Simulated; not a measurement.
Ni IV, 25 electrons, occupied as [Ar] 3d5 4p2 (not the ground configuration). Calculated with a radial shooting solver on a logarithmic mesh with Libxc functionals: non-relativistic Kohn-Sham, r2SCAN, spin-unpolarised, spherical densities, point nucleus; meta-GGA in the generalised Kohn-Sham scheme.

Local quantities along the radius. ELF = 1/(1 + alpha^2) is the electron localisation function; alpha = (tau - tau_W)/tau_unif compares the Pauli kinetic energy density with that of the uniform gas; r v_xc is r times the local exchange-correlation potential (hartree bohr, multiplicative part alone); s = |grad rho|/(2 (3 pi^2)^(1/3) rho^(4/3)) is the reduced gradient.

r (bohr)	ELF	alpha	r v_xc	s
0.004042	1.000	0.01797	-0.1395	0.3958
0.00463	1.000	0.01878	-0.1539	0.4001
0.005305	1.000	0.01977	-0.1700	0.4051
0.006078	1.000	0.02095	-0.1880	0.4108
0.006963	1.000	0.02241	-0.2079	0.4175
0.007978	0.999	0.02420	-0.2299	0.4252
0.00914	0.999	0.02643	-0.2541	0.4342
0.01047	0.999	0.02925	-0.2806	0.4447
0.012	0.999	0.03286	-0.3092	0.4569
0.01374	0.999	0.03755	-0.3399	0.4712
0.01587	0.998	0.04418	-0.3747	0.4890
0.01819	0.997	0.05271	-0.4094	0.5088
0.02083	0.996	0.06451	-0.4455	0.5319
0.02387	0.993	0.08124	-0.4829	0.5589
0.02735	0.989	0.1056	-0.5214	0.5902
0.03133	0.980	0.1421	-0.5610	0.6259
0.0359	0.962	0.1981	-0.6021	0.6655
0.04113	0.924	0.2861	-0.6428	0.7070
0.04712	0.847	0.4248	-0.6705	0.7451
0.05398	0.710	0.6386	-0.6503	0.7696
0.06185	0.530	0.9423	-0.5716	0.7632
0.07085	0.373	1.296	-0.5449	0.7059
0.08118	0.292	1.556	-0.5972	0.5922
0.093	0.293	1.553	-0.6934	0.4528
0.1066	0.373	1.296	-0.7049	0.3418
0.1221	0.516	0.9678	-0.8425	0.2935
0.1399	0.664	0.7106	-0.9438	0.3056
0.1602	0.766	0.5530	-0.9941	0.3591
0.1836	0.813	0.4796	-1.022	0.4394
0.2103	0.811	0.4831	-1.058	0.5395
0.241	0.741	0.5907	-1.055	0.6524
0.2761	0.557	0.8918	-0.9160	0.7519
0.3163	0.307	1.503	-0.7486	0.7638
0.3624	0.182	2.122	-0.7980	0.5961
0.4151	0.211	1.931	-0.7237	0.3406
0.4756	0.396	1.234	-1.043	0.2130
0.5449	0.626	0.7722	-1.217	0.2424
0.6243	0.752	0.5743	-1.269	0.3415
0.7153	0.788	0.5179	-1.257	0.4672
0.8195	0.767	0.5517	-1.257	0.6164
0.9388	0.680	0.6856	-1.177	0.7966
1.076	0.501	0.9981	-0.9607	1.008
1.242	0.248	1.741	-0.7215	1.216
1.423	0.106	2.906	-0.6439	1.254
1.63	0.076	3.489	-0.6614	1.057
1.868	0.120	2.711	-0.7293	0.8706
2.14	0.237	1.794	-0.8195	0.9141
2.452	0.338	1.399	-0.8113	1.173
2.809	0.341	1.391	-0.7116	1.635
3.218	0.255	1.710	-0.4994	2.384
3.687	0.136	2.521	-0.1956	3.644
4.224	0.049	4.429	-0.1914	5.906
4.84	0.011	9.330	-0.1626	10.28
5.545	0.002	23.93	-0.1067	19.49
6.353	0.000	76.21	-0.05422	40.79

On this mesh the ELF has minima near r = 0.081, 0.36, 1.6 bohr, which separate the shells, and maxima near 0.18 (0.81), 0.72 (0.79), 2.8 (0.34).

Self-consistent cycle (total energy in hartree, residual of the potential): 1: -1500.832421, 5e+00; 2: -1502.832318, 3e+00; 3: -1503.660817, 4e-01; 4: -1503.663589, 2e-01; 5: -1503.668992, 2e-02; 6: -1503.669010, 9e-04; 7: -1503.669011, 2e-04; 8: -1503.669011, 2e-05; 9: -1503.669011, 3e-06; 10: -1503.669011, 9e-07.

Cost: the calculation behind this took 0.1 s of wall time on one thread (processor not recorded).
